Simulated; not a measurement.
Starting geometry of a relaxation: ZrH3(CH3), start shape: trigonal monopyramidal, C at the apex.

```xyz
8

Zr     0.0000     0.0000    -1.3975
C      0.0000     0.0000     1.1246
H     -1.0275     0.0000     1.4885
H      0.5137    -0.8898     1.4885
H      0.5137     0.8898     1.4885
H      2.0700     0.0000    -1.3975
H     -1.0350     1.7926    -1.3975
H     -1.0350    -1.7926    -1.3975
```
Charge 0, spin multiplicity 1.

Task: Describe the outcome of relaxing it with PBE-D3(BJ)/def2-TZVP with def2 ECPs, restricted as run.

Result: After 7 energy evaluations the energy has fallen by 1.38 eV and the intended bonds are there, in a shape that is tetrahedral. The end point (C3v): first-order saddle, 139i cm⁻¹. The imaginary mode twists the methyl group against the ZrH3 group, moving the three methyl hydrogens most and the three hydrides less. The symmetry of the start probably held the run here.
Followed downhill from there, the structure relaxes by a further 0.040 eV and now the bonds are those of the previous point, in a shape that is tetrahedral (now against before: another conformation, H–C–Zr–H torsions 0/120° against 60°). The end point (C3v): minimum.

Final geometry:
```xyz
8

Zr    -0.0001    -0.0002    -1.0195
C      0.0001    -0.0003     1.1546
H     -0.7381     0.7275     1.5380
H     -0.2607    -1.0029     1.5395
H      0.9992     0.2758     1.5383
H      1.7132     0.4647    -1.5837
H     -1.2593     1.2516    -1.5829
H     -0.4544    -1.7162    -1.5844
```

Bonds are judged by distance (1.2 times the sum of covalent radii, 1.32 for bridging hydrogen, 1.5 where pieces are held stiffly; atoms across a flat four-ring of two O, N, S or halogen bridges, and doubly bridged s-block atoms, are not joined).
